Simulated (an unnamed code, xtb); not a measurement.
**Two structures of C4H11BSi**

Structure X is a singlet given by its coordinates and structure Y is `BC1([SiH3])CCC1`, a singlet. Both are isolated molecules in the gas phase, relaxed with PBE-D3(BJ)/def2-SVP; the shapes shown needn't be the lowest conformers.

X (Å):

```xyz
17

C     0.9483   -1.2992   -0.3233
C     1.0396   -2.1087    0.9889
C     1.0656   -0.7981    1.8173
C     1.1984    0.0503    0.5178
B    -0.3473   -0.5450   -0.6694
Si    2.8511    0.8847    0.1182
H    -1.3199   -0.6069    0.0634
H    -0.3759    0.1496   -1.6695
H     1.6768   -1.5065   -1.1291
H     1.9823   -2.6834    1.0778
H     0.1926   -2.7951    1.1864
H     0.1296   -0.5878    2.3696
H     1.9125   -0.6990    2.5255
H     0.3993    0.8409    0.3966
H     3.9519   -0.1163    0.3447
H     3.0881    2.0790    1.0049
H     2.8565    1.3199   -1.3207
```

Close contacts (Å): C1–C2 1.54, C1–C4 1.61, C1–B5 1.54, C2–C3 1.55, C3–C4 1.56, C4–B5 2.04, C4–Si6 1.89, C1–H9 1.11, C2–H10 1.11, C2–H11 1.11, C3–H12 1.11, C3–H13 1.11, C4–H14 1.13, B5–H7 1.22, B5–H8 1.22, Si6–H15 1.50, Si6–H16 1.51, Si6–H17 1.50.

Y (Å):

```yaml
atoms:
  - { symbol: C, position_ang: [0.5991, 0.3166, -0.7778] }
  - { symbol: C, position_ang: [0.1435, 0.2017, 0.7149] }
  - { symbol: C, position_ang: [1.4186, 0.9981, 1.1014] }
  - { symbol: C, position_ang: [2.0269, 0.7483, -0.3047] }
  - { symbol: B, position_ang: [-0.1953, 1.1057, -1.8225] }
  - { symbol: Si, position_ang: [0.6003, -1.3924, -1.6864] }
  - { symbol: H, position_ang: [0.3792, 1.6450, -2.7545] }
  - { symbol: H, position_ang: [-1.4150, 1.1227, -1.7848] }
  - { symbol: H, position_ang: [1.3019, -1.3386, -3.0152] }
  - { symbol: H, position_ang: [-0.7854, -1.9462, -1.8702] }
  - { symbol: H, position_ang: [1.3694, -2.3106, -0.7727] }
  - { symbol: H, position_ang: [-0.8356, 0.6579, 0.9607] }
  - { symbol: H, position_ang: [0.1561, -0.8326, 1.1189] }
  - { symbol: H, position_ang: [1.9971, 0.6188, 1.9668] }
  - { symbol: H, position_ang: [1.1968, 2.0714, 1.2670] }
  - { symbol: H, position_ang: [2.4704, 1.6174, -0.8291] }
  - { symbol: H, position_ang: [2.7746, -0.0726, -0.2987] }
```

Problem. Which of the two would you expect CCSD(T)/def2-SVP + ΔMP2/def2-TZVPP electronic energies to favour?

Solution. Structure Y; the calculation gives E(Y) − E(X) = −1.97 kcal/mol.

How the difference moves with the method:

```
                             level             geometry  E(Y) − E(X) (kcal/mol)  departure from the last row (kcal/mol)  job, with rough time for the two
                          GFN2-xTB             GFN2-xTB                     −2.38                                   −0.40              optimisation
                         HF/STO-3G             GFN2-xTB                     −2.25                                   −0.28              single point, 0.62 s
                r2SCAN-D4/def2-SVP             GFN2-xTB                     −3.33                                   −1.36               single point, 4.7 s
               PBE-D3(BJ)/def2-SVP  PBE-D3(BJ)/def2-SVP                     −1.32                                   +0.66                optimisation, 61 s
                       HF/def2-SVP  PBE-D3(BJ)/def2-SVP                     −4.65                                   −2.68           part of the CCSD(T) run
                      MP2/def2-SVP  PBE-D3(BJ)/def2-SVP                     −1.48                                   +0.50           part of the CCSD(T) run
                  CCSD(T)/def2-SVP  PBE-D3(BJ)/def2-SVP                     −2.42                                   −0.45                      single point
CCSD(T)/def2-SVP + ΔMP2/def2-TZVPP  PBE-D3(BJ)/def2-SVP                     −1.97                                                       single point, 100 s
```

The levels shown agree on the order. The largest departure from CCSD(T)/def2-SVP + ΔMP2/def2-TZVPP is that of HF/def2-SVP, 2.68 kcal/mol. The last row adds to CCSD(T) the change of the MP2 difference between the two basis sets, here +0.45 kcal/mol.

With thermal terms from frequencies at re-optimised GFN2-xTB minima (ideal gas, soft modes damped towards free rotors, one conformer each, 298.15 K, 1 atm): the zero-point term adds +0.10 kcal/mol; ΔH is −1.85 and ΔG −1.72 kcal/mol.

The correlated steps freeze 10 core orbitals. Codes used: unnamed code, xtb 6.7.1; the last row on 2 threads of Intel(R) Xeon(R) Platinum 8488C (Sapphire Rapids) on a shared host.
